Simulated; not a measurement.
Reactions of C₇H₉N, SMILES `Cc1ccncc1C`.

Isolated molecules relaxed with PBE0-D4/def2-TZVP; ΔE leaves out vibrations. CCSD(T)/CBS is the MP2 limit (def2-TZVPP, def2-QZVPP) plus CCSD(T) − MP2 in def2-TZVPP, frozen cores. Functionals use def2-TZVPP. For Se outer-core shells are correlated without core-valence functions, which leaves a few kJ/mol of doubt a bond. Scalar relativity is left out up to krypton. One conformer a species, not always the lowest.

| reaction | CCSD(T)/CBS(def2) (kcal/mol) |
| --- | --- |
| `Cc1ccncc1C` + `O[SiH2][SiH2]Cl` → `CO[SiH2][SiH2]Cl` + `Cc1cccnc1` | 16.7 |
| `Cc1ccncc1C` → `Cc1ccnc(C)c1` | ? |
| `Cc1ccncc1C` + `F[Si](F)(S)Cl` → `CS[Si](F)(F)Cl` + `Cc1ccncc1` | 4.9 |
| `Cc1ccncc1C` + `NC=[Se]` → `CNC=[Se]` + `Cc1cccnc1` | 6.6 |
| `Cc1ccncc1C` + `CCC(=O)O` → `CCC(=O)OC` + `Cc1ccncc1` | 13.1 |

Problem. Fill in the missing values. (An estimate is asked.)

Solution. The program gave: `Cc1ccncc1C` → `Cc1ccnc(C)c1`: -1.4 kcal/mol.

Largest T1 diagnostic: 0.017, for `NC=[Se]`.

Wall-clock times of runs on species here: PBE0-D4/def2-TZVP vibrational analysis (9 runs), 59 s to 3.2 min each. They ran on 2 to 4 threads of AMD EPYC 7R13 or Arm Neoverse V1 (where recorded), plus one NVIDIA H100 GPU for 3 of the runs. Some shared hosts and GPUs; development build.
